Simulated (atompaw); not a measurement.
**Logarithmic derivatives: actinium (Ac), PAW (atompaw)**

| Quantity | Value |
| --- | --- |
| Element | actinium |
| Generator | atompaw 4.2.0.5 |
| Type | PAW |
| Functional | PBEsol |
| Relativity | scalar-relativistic |
| Frozen core | [Xe] 4f14 5d10 |
| Valence charge | 11 |
| Reference configuration | 6s2 6p6 6d1 7s2 7p0 |
| Partial waves | 6s (bound): rc 2.25 bohr; 7s (bound): rc 2.25 bohr; 6p (bound): rc 2.75 bohr; 7p (bound, empty): rc 2.75 bohr; 6d (bound): rc 2.85 bohr; 6d channel at 1.8 Ry: rc 2.85 bohr; 5f channel at 0.1 Ry: rc 2.75 bohr; 5f channel at 1.3 Ry: rc 2.85 bohr |
| Local potential | troulliermartins scheme with l = 4 at -0.5 Ry, radius 2.45 bohr |
| Core correction | smooth core density matched at 1.65 bohr |
| Augmentation charge | sinc compensation charge, radius 2.50 bohr; PAW radius 2.85 bohr; waves and projectors: custom polynom2 7 10 vanderbiltortho |

The phase is arctan(r·u′/u) with u = r·R(r), unwrapped; energies in Ry, scanned from -5 to 5 Ry. A pole is an energy at which the radial function vanishes at the test radius. The pseudo phase is shifted by a multiple of π to meet the all-electron one at the reference energy, and phase errors are pseudo minus all-electron; the curves can meet again beyond the range given. Levels narrower than the energy grid can be missing from the lists of poles.

```
channel  radius (bohr)  reference energy (Ry)  poles, all-electron      poles, pseudo  unbroken range about the reference energy with phases within 0.05 rad  phase error 1 Ry above the reference energy (rad)
      s           2.87                  -0.29          -2.82, 3.73  -2.82, 3.56, 4.64                                                              below 4.0                                             -0.001
      p           2.87                  -0.09                -0.98        -0.98, 2.64                                                              below 1.4                                             -0.005
      d           2.87                  -0.17                 1.43               1.43                                                              below 3.7                                             -0.000
      f           2.87                   0.10           0.31, 4.86               0.31                                                              below 2.1                                             +0.000
```

Phases in the d channel:

| E (Ry) | all-electron | pseudo |
| --- | --- | --- |
| -5.00 | 1.407 | 1.405 |
| -4.52 | 1.397 | 1.396 |
| -4.04 | 1.385 | 1.384 |
| -3.56 | 1.370 | 1.369 |
| -3.08 | 1.351 | 1.350 |
| -2.60 | 1.326 | 1.325 |
| -2.12 | 1.290 | 1.290 |
| -1.64 | 1.234 | 1.233 |
| -1.16 | 1.129 | 1.129 |
| -0.68 | 0.868 | 0.868 |
| -0.20 | -0.112 | -0.112 |
| 0.28 | -1.143 | -1.143 |
| 0.76 | -1.423 | -1.423 |
| 1.24 | -1.539 | -1.540 |
| 1.72 | -1.611 | -1.611 |
| 2.20 | -1.669 | -1.669 |
| 2.68 | -1.728 | -1.729 |
| 3.16 | -1.804 | -1.810 |
| 3.64 | -1.929 | -1.961 |
| 4.12 | -2.217 | -2.487 |
| 4.60 | -3.139 | -4.099 |

The atompaw run behind this took 37 s (wall time) on one thread (processor not recorded).
